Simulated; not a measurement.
## Ligand exchange: Sn(CH3)3Br + BBrCl2 → Sn(CH3)3Cl + BBr2Cl

Species: Sn(CH3)3Br, singlet; BBrCl2 (bromodichloroborane) `ClB(Cl)Br`, singlet; Sn(CH3)3Cl (trimethyltin chloride), singlet; BBr2Cl (dibromo(chloro)borane) `ClB(Br)Br`, singlet. The partners trade Br for Cl: Sn–Br and B–Cl bonds give way to Sn–Cl and B–Br.

Shapes, held fixed at every level: PBE0-D4/def2-TZVP. Programs: an electronic-structure code. The zero-point and thermal change to 298 K, harmonic and unscaled (PBE0-D4/def2-TZVP), is -0.6 kJ/mol.

Estimate ΔH(298 K) of this reaction.

The highest level, CCSD(T)/def2-TZVPP, gives ΔH(298 K) = +21.9 kJ/mol; the levels span +21.9 to +32.1. The column of differences is taken from that level and isn't an error. No measured value is set beside it here. For atoms past krypton def2 sets carry core potentials with scalar relativity. Relativity is left out for Br. Outer-core shells of Br, Sn are correlated in most correlated rows, in sets that cover them unevenly.

```
               level                   kind  ΔH(298 K) (kJ/mol)  less CCSD(T)/def2-TZVPP
         HF/def2-SVP           Hartree–Fock               +28.7                     +6.8
r2SCAN-D4/def2-TZVPP               meta-GGA               +23.9                     +2.0
  PBE0-D4/def2-TZVPP          global hybrid               +24.2                     +2.3
   B2PLYP/def2-TZVPP          double hybrid               +23.5                     +1.6
    CCSD(T)/def2-SVP  coupled cluster or CI               +31.6                     +9.7
       CCSD/def2-SVP  coupled cluster or CI               +32.1                    +10.2
     CCSD/def2-TZVPP  coupled cluster or CI               +22.6                     +0.7
  CCSD(T)/def2-TZVPP  coupled cluster or CI               +21.9                      0.0
```

Timing: 24 timed runs behind this (inputs of 4 to 14 atoms) took 1.6 s to 3 min of wall time each (median 8.8 s), on 2 to 4 threads of AMD EPYC 7R13 or Arm Neoverse V2 (where recorded), plus one NVIDIA H100 GPU for 13 of the runs. Some hosts and some GPUs were shared, and the program was a development build.
